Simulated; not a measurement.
Pt IV, configuration [Kr] 4d10 4f14 5s2 5p5 5d8 (not the ground configuration).

Method: scalar-relativistic Kohn-Sham, PBEsol, spin-polarised, spherical densities, finite nucleus; open shells are filled with parallel spins first (spin-orbit coupling, left out, can overturn this in heavy ions); Fermi nuclear charge, rms radius 5.427 fm; computed with a radial shooting solver on a logarithmic mesh with Libxc functionals.

Energy parts (eV):
| part | energy |
|---|---|
| total | -500700.67 |
| kinetic | 558087.97 |
| electron-nucleus | -1241316.15 |
| Hartree | 191990.42 |
| exchange-correlation | -9462.91 |

Orbitals (lengths in bohr, moments of r in powers of bohr):
orbital  occ.  eigenvalue (eV)      <r>
1s up       1        -78408.25  0.01716
1s down     1        -78408.12  0.01716
2s up       1        -13807.58  0.07238
2s down     1        -13807.34  0.07238
2p up       3        -11977.10  0.06524
2p down     3        -11976.86  0.06524
3s up       1        -3272.611   0.1872
3s down     1        -3272.460   0.1872
3p up       3        -2739.269   0.1882
3p down     3        -2739.100   0.1882
3d up       5        -2159.475   0.1705
3d down     5        -2159.264   0.1705
4s up       1        -733.1548   0.4152
4s down     1        -732.8438   0.4152
4p up       3        -558.1435   0.4420
4p down     3        -557.8290   0.4420
4d up       5        -345.2919   0.4683
4d down     5        -344.9176   0.4680
4f up       7        -108.7093   0.5155
4f down     7        -108.1631   0.5137
5s up       1        -140.0248   0.9469
5s down     1        -137.9989   0.9449
5p up       3         -93.6537    1.087
5p down     2         -91.4216    1.086
5d up       5         -40.8789    1.458
5d down     3         -38.7831    1.476

The highest occupied level is 5d down at -38.783 eV. Spin moment in Bohr magnetons: 3.

Timing: the calculation behind this needed 0.37 s of wall time on one thread (processor not recorded).
